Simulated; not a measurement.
Species: Fr LX. Configuration: [Ar] 3d10. Method: scalar-relativistic Kohn-Sham, PBE, spin-unpolarised, spherical densities, point nucleus; computed with a radial shooting solver on a logarithmic mesh with Libxc functionals.

Normalised radial functions P(r) = r R(r), r in bohr:

| r | 1s | 3p |
|---|---|---|
| 0.0007179 | 2.1034 | 0.0101 |
| 0.000891 | 2.4482 | 0.0144 |
| 0.001106 | 2.8391 | 0.0204 |
| 0.001373 | 3.2778 | 0.0289 |
| 0.001703 | 3.7631 | 0.0410 |
| 0.002114 | 4.2907 | 0.0580 |
| 0.002624 | 4.8505 | 0.0820 |
| 0.003256 | 5.4253 | 0.1155 |
| 0.004042 | 5.9887 | 0.1620 |
| 0.005016 | 6.5035 | 0.2259 |
| 0.006225 | 6.9208 | 0.3126 |
| 0.007726 | 7.1820 | 0.4277 |
| 0.009589 | 7.2244 | 0.5767 |
| 0.0119 | 6.9916 | 0.7628 |
| 0.01477 | 6.4500 | 0.9832 |
| 0.01833 | 5.6076 | 1.2250 |
| 0.02275 | 4.5298 | 1.4581 |
| 0.02824 | 3.3410 | 1.6297 |
| 0.03505 | 2.2015 | 1.6626 |
| 0.04349 | 1.2617 | 1.4653 |
| 0.05398 | 0.6083 | 0.9597 |
| 0.067 | 0.2368 | 0.1310 |
| 0.08315 | 0.0707 | -0.9188 |
| 0.1032 | 0.0152 | -1.9485 |
| 0.1281 | 0.0022 | -2.6373 |
| 0.159 | 0.0002 | -2.7373 |
| 0.1973 | 0.0000 | -2.2448 |
| 0.2448 | 0.0000 | -1.4359 |
| 0.3039 | 0.0000 | -0.6916 |
| 0.3771 | 0.0000 | -0.2374 |
| 0.4681 | 0.0000 | -0.0539 |

1s: eigenvalue -105020 eV, 0 radial nodes, <r> = 0.0148 bohr, 90 % of the charge inside 0.0272 bohr. 3p: eigenvalue -7082.4 eV, 1 radial node at r = 0.0690 bohr, <r> = 0.159 bohr, 90 % of the charge inside 0.237 bohr.

The calculation behind this needed 0.09 s of wall time on one thread (processor not recorded).
